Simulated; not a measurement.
## (SiH3SiO1.5)8 cube (charge 0, multiplicity 1)

Calculation: PBE0-D3(BJ)/def2-SVP // PBE-D3(BJ)/def2-SVP.

```json
{
 "HOMO": "-8.37 eV",
 "dipole_moment": "0.00 D",
 "LUMO": "-0.08 eV",
 "HOMO–LUMO gap": "8.30 eV",
 "vertical ionisation energy (Delta-SCF)": "9.37 eV",
 "total_energy": "-150892.87 eV"
}
```

```xyz
52

Si     2.2637     0.0006     1.6154
Si     0.0147     2.2767     1.5950
Si    -2.2765    -0.0145     1.5953
Si     0.0000    -2.2637     1.6156
Si     2.2632    -0.0130    -1.6149
Si    -0.0003     2.2771    -1.5971
Si    -2.2772     0.0000    -1.5964
Si     0.0134    -2.2633    -1.6145
O      1.3854     1.3847     1.9267
O      1.3378    -1.3374     1.9854
O      2.6737    -0.0421     0.0004
O     -1.3341     1.3343     1.8579
O      0.0442     2.7640    -0.0011
O     -1.3841    -1.3850     1.9260
O     -2.7651    -0.0438    -0.0006
O      0.0430    -2.6745     0.0007
O      1.3387     1.3394    -1.9265
O      1.3826    -1.3824    -1.9853
O     -1.3814     1.3810    -1.8623
O     -1.3391    -1.3388    -1.9248
Si     4.2029    -0.0060     2.9074
H      4.9860    -1.2615     2.6384
H      3.8498     0.0520     4.3679
H      5.0491     1.1869     2.5566
Si    -0.0659     4.1422     2.9888
H     -0.0958     3.6968     4.4254
H     -1.3073     4.9397     2.6959
H      1.1420     5.0105     2.7671
Si    -4.1413     0.0650     2.9902
H     -5.0093    -1.1429     2.7682
H     -4.9394     1.3062     2.6991
H     -3.6946     0.0938     4.4264
Si     0.0052    -4.2022     2.9086
H     -1.2021    -5.0359     2.5760
H     -0.0271    -3.8475     4.3699
H      1.2485    -4.9990     2.6212
Si     4.2016     0.0560    -2.9062
H      5.0480    -1.1556    -2.6269
H      4.9864     1.2932    -2.5651
H      3.8485     0.0849    -4.3679
Si    -0.0027     4.1449    -2.9904
H     -1.2114     4.9943    -2.7070
H     -0.0378     3.7009    -4.4274
H      1.2397     4.9600    -2.7566
Si    -4.1441     0.0012    -2.9908
H     -4.9454    -1.2529    -2.7746
H     -3.6996     0.0607    -4.4264
H     -5.0072     1.1960    -2.6921
Si    -0.0561    -4.2009    -2.9069
H     -0.0848    -3.8462    -4.3682
H     -1.2938    -4.9855    -2.5667
H      1.1550    -5.0482    -2.6284
```
